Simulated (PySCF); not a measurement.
B3LYP has the VWN-RPA correlation part, as in Gaussian. 

Computed with B3LYP-D3(BJ)/def2-TZVP // PBE0-D4/def2-TZVP run with PySCF.

```python
import json, numpy as np
from pyscf import gto, dft
from fastk import lowrank_exchange
atoms = """
Cl    -0.960113    -1.375142    -0.066349
C     -0.000082     0.000788     0.209364
Cl     1.670416    -0.143230    -0.072558
Cl    -0.711733     1.518954    -0.072643
"""
def scf(charge, spin, dm0=None):
    mol = gto.M(atom=atoms, basis='def2-tzvp', ecp={}, charge=charge, spin=spin, verbose=4, max_memory=5040)
    mf = dft.KS(mol, xc='b3lyp').density_fit(auxbasis="def2-universal-jkfit")
    mf.disp = 'd3bj'
    mf.grids.level = 3
    mf.conv_tol = 1e-8
    mf.max_cycle = 60
    mf.kernel(dm0)
    if not mf.converged:
        mf = mf.newton().run(mf.mo_coeff, mf.mo_occ).undo_soscf()
    return mf
mf = scf(0, 1)
lowrank_exchange(mf)  # same exchange matrices as the stock routine, built faster for response steps
mo, _, stable, _ = mf.stability(return_status=True)
if not stable:
    mf.kernel(mf.make_rdm1(mo, mf.mo_occ))
e, occ = np.ravel(mf.mo_energy), np.ravel(mf.mo_occ)
ev = 27.211386245988
occupied, empty = np.sort(e[occ > 0]) * ev, np.sort(e[occ == 0]) * ev
print("highest occupied levels (eV):", np.round(occupied[-6:], 3))
print("lowest empty levels (eV):", np.round(empty[:6], 3))
res = dict(converged=bool(mf.converged), energy=mf.e_tot, dispersion=float(mf.get_dispersion()) if mf.do_disp() else 0.0, nlc=bool(mf.do_nlc()), nao=mf.mol.nao, cycles=mf.cycles,
           occupied=occupied[-8:].tolist(), empty=empty[:8].tolist(), dipole=mf.dip_moment().tolist(), s2=float(mf.spin_square()[0]),
           mulliken=mf.mulliken_pop(verbose=3)[1].tolist(), meta_lowdin=mf.mulliken_meta(verbose=3)[1].tolist())
res["spin_pop"] = mf.mulliken_spin_pop(verbose=3)[1].tolist()
json.dump(res, open("result.json", "w"))
```

Output (fastk is a local helper that only speeds up exchange builds; the second block of atomic charges is the meta-Löwdin one):

```
nuclear repulsion = 253.186655740044
number of shells = 50
number of NR pGTOs = 235
number of NR cGTOs = 142
basis = def2-tzvp
ecp = {}

******** <class 'pyscf.df.df_jk.DFUKS'> ********
method = DFUKS
initial guess = minao
damping factor = 0
level_shift factor = 0
DIIS = <class 'pyscf.scf.diis.CDIIS'>
diis_start_cycle = 1
diis_space = 8
diis_damp = 0
SCF conv_tol = 1e-08
SCF conv_tol_grad = None
SCF max_cycles = 60
direct_scf = False
number electrons alpha = 29  beta = 28
XC library pyscf.dft.libxc version 7.1.2
    S. Lehtola, C. Steigemann, M. J. T. Oliveira, and M. A. L. Marques,  SoftwareX 7, 1–5 (2018)
XC functionals = b3lyp
    P. J. Stephens, F. J. Devlin, C. F. Chabalowski, and M. J. Frisch,  J. Phys. Chem. 98, 11623 (1994)
radial grids:
    Treutler-Ahlrichs [JCP 102, 346 (1995); DOI:10.1063/1.469408] (M4) radial grids

becke partition: Becke, JCP 88, 2547 (1988); DOI:10.1063/1.454033
grids dens level: 3
symmetrized grids: False
small_rho_cutoff = 0
tot grids = 70760
******** <class 'pyscf.df.df.DF'> ********
auxbasis = def2-universal-jkfit
Calc dispersion correction with DFTD3.
Parameters: xc=b3lyp, version=d3bj, atm=False
init E= -1419.28748999987
  alpha nocc = 29  HOMO = -0.15615543592294  LUMO = -0.0561803555942006
  beta  nocc = 28  HOMO = -0.333345473846585  LUMO = -0.15615543592294

WARN: HOMO -0.15615543592294 >= LUMO -0.15615543592294

cycle= 1 E= -1418.70965403832  delta_E= 0.578  |g|= 0.27  |ddm|= 1.42
  alpha nocc = 29  HOMO = -0.258673242449113  LUMO = -0.0573129256284304
  beta  nocc = 28  HOMO = -0.318664908105269  LUMO = -0.158233671703655
  HOMO = -0.258673242449  LUMO = -0.158233671704  gap/eV = 2.73310
cycle= 2 E= -1418.62512512888  delta_E= 0.0845  |g|= 0.518  |ddm|= 0.514
  alpha nocc = 29  HOMO = -0.214569051815189  LUMO = -0.022989573258009
  beta  nocc = 28  HOMO = -0.318360969813898  LUMO = -0.101398628729299
  HOMO = -0.214569051815  LUMO = -0.101398628729  gap/eV = 3.07952
cycle= 3 E= -1418.7458129451  delta_E= -0.121  |g|= 0.0301  |ddm|=  0.3
  alpha nocc = 29  HOMO = -0.225624571022319  LUMO = -0.0259697915640622
  beta  nocc = 28  HOMO = -0.325242071069779  LUMO = -0.105161344450082
  HOMO = -0.225624571022  LUMO = -0.10516134445  gap/eV = 3.27797
cycle= 4 E= -1418.74626593918  delta_E= -0.000453  |g|= 0.0156  |ddm|= 0.0437
  alpha nocc = 29  HOMO = -0.224358945971829  LUMO = -0.0236831011989764
  beta  nocc = 28  HOMO = -0.323021336301593  LUMO = -0.101423652766961
  HOMO = -0.224358945972  LUMO = -0.101423652767  gap/eV = 3.34524
cycle= 5 E= -1418.74640599562  delta_E= -0.00014  |g|= 0.00408  |ddm|= 0.0179
  alpha nocc = 29  HOMO = -0.225286714405211  LUMO = -0.0234225511879522
  beta  nocc = 28  HOMO = -0.323106225591871  LUMO = -0.100772776566988
  HOMO = -0.225286714405  LUMO = -0.100772776567  gap/eV = 3.38820
cycle= 6 E= -1418.74642235286  delta_E= -1.64e-05  |g|= 0.00132  |ddm|= 0.00874
  alpha nocc = 29  HOMO = -0.225461667464124  LUMO = -0.0234628031687762
  beta  nocc = 28  HOMO = -0.323235429328744  LUMO = -0.100727161749582
  HOMO = -0.225461667464  LUMO = -0.10072716175  gap/eV = 3.39420
cycle= 7 E= -1418.74642400742  delta_E= -1.65e-06  |g|= 0.00072  |ddm|= 0.00267
  alpha nocc = 29  HOMO = -0.22549940433181  LUMO = -0.0233579916943611
  beta  nocc = 28  HOMO = -0.323181308827166  LUMO = -0.100690589956351
  HOMO = -0.225499404332  LUMO = -0.100690589956  gap/eV = 3.39622
cycle= 8 E= -1418.74642446111  delta_E= -4.54e-07  |g|= 0.000125  |ddm|= 0.00133
  alpha nocc = 29  HOMO = -0.225495273862137  LUMO = -0.0233659219146354
  beta  nocc = 28  HOMO = -0.323198242900369  LUMO = -0.100707736841713
  HOMO = -0.225495273862  LUMO = -0.100707736842  gap/eV = 3.39564
cycle= 9 E= -1418.74642447603  delta_E= -1.49e-08  |g|= 2.93e-05  |ddm|= 0.000277
  alpha nocc = 29  HOMO = -0.225489129961083  LUMO = -0.023357109848682
  beta  nocc = 28  HOMO = -0.323192919732679  LUMO = -0.100703828876579
  HOMO = -0.225489129961  LUMO = -0.100703828877  gap/eV = 3.39558
cycle= 10 E= -1418.74642447675  delta_E= -7.25e-10  |g|= 7.59e-06  |ddm|= 5.73e-05
  alpha nocc = 29  HOMO = -0.225490123767969  LUMO = -0.0233579744488281
  beta  nocc = 28  HOMO = -0.323194676004352  LUMO = -0.100705462318988
  HOMO = -0.225490123768  LUMO = -0.100705462319  gap/eV = 3.39556
Extra cycle  E= -1418.74642447678  delta_E= -3.21e-11  |g|= 6.56e-06  |ddm|= 1.58e-05
converged SCF energy = -1418.74642447678  <S^2> = 0.75446613  2S+1 = 2.0044612
uhf_internal: lowest eigs of H = [0.25359953 0.37133936 0.37139163]
<class 'pyscf.df.df_jk.DFUKS'> wavefunction is stable in the internal stability analysis
highest occupied levels (eV): [-9.597 -9.358 -9.358 -8.841 -8.795 -6.136]
lowest empty levels (eV): [-2.74  -1.022 -0.636  1.035  1.036  1.33 ]
Calc dispersion correction with DFTD3.
Parameters: xc=b3lyp, version=d3bj, atm=False
Dipole moment(X, Y, Z, Debye): -0.00021, -0.00023, -0.15787
 ** Mulliken atomic charges   ( Nelec_alpha | Nelec_beta ) **
charge of  0Cl =     -0.01504  (     8.55203      8.46301 )
charge of  1C =      0.04508  (     3.34394      2.61098 )
charge of  2Cl =     -0.01502  (     8.55202      8.46300 )
charge of  3Cl =     -0.01502  (     8.55202      8.46300 )
 ** Mulliken pop alpha/beta on meta-lowdin orthogonal AOs **
 ** Mulliken atomic charges   ( Nelec_alpha | Nelec_beta ) **
charge of  0Cl =      0.03947  (     8.52162      8.43891 )
charge of  1C =     -0.11843  (     3.43515      2.68328 )
charge of  2Cl =      0.03949  (     8.52161      8.43890 )
charge of  3Cl =      0.03948  (     8.52161      8.43890 )
 ** Mulliken Spin Density (per atom)  **
spin density of  0 Cl =      0.08901
spin density of  1 C =      0.73296
spin density of  2 Cl =      0.08902
spin density of  3 Cl =      0.08902
```

Cost: roughly 120 core-seconds.
